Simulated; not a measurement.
One composition, many first guesses: PbF3. Multiplicity 2 throughout.

Level of theory: B3LYP (VWN5)-D3(BJ)/def2-TZVP with def2 ECPs, unrestricted as run.

```tsv
	start	first stationary point	final structure	point group	ΔE (kcal/mol)
A	T-shaped	first-order saddle (D3h; trigonal planar; against the end: sorted bond angles differing by up to 12°)	same bonds, pyramidal, angles summing to 324°	C3v	0.0
B	pyramidal, angles summing to 284°	minimum	same bonds, pyramidal, angles summing to 324°	C3v	0.0
C	trigonal planar	first-order saddle (D3h; trigonal planar; against the end: sorted bond angles differing by up to 12°)	same bonds, pyramidal, angles summing to 324°	C3v	0.0
```

A symmetric start tends to keep its symmetry and may stop on a saddle point; such points were followed down their imaginary modes. ΔE is the electronic energy of the final structure above the lowest one found. Bonds are judged by distance (1.2 times the sum of covalent radii, 1.32 for bridging hydrogen, 1.5 where pieces are held stiffly; atoms across a flat four-ring of two O, N, S or halogen bridges, and doubly bridged s-block atoms, are not joined). An optimiser finds the nearest stationary point, so a lower structure may exist.
Spin–orbit coupling is left out, which matters for heavy atoms.
